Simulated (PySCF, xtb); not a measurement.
Ga(Cl)3(OH2) (Cl₃GaH₂O), SMILES O.[Cl][Ga]([Cl])[Cl] (of its parts, which are bonded in the computed structure), neutral, multiplicity 1.

Harmonic wavenumbers (cm⁻¹) from GFN2-xTB run with xtb at its own minimum, in rising order: 65, 81, 97, 103, 103, 127, 212, 219, 287, 310, 378, 388, 1424, 3530, 3534.

Task: What does B3LYP-D3(BJ)/def2-SVP run with PySCF give at its own minimum? (Estimate from the structure and the level; the computed values follow.)

Result: 108, 109, 123, 135, 151, 230, 334, 360, 425, 441, 555, 663, 1590, 3714, 3807. Paired by order, the mean absolute difference is 126 cm⁻¹ and the zero-point energies are 15.5 and 18.2 kcal/mol.
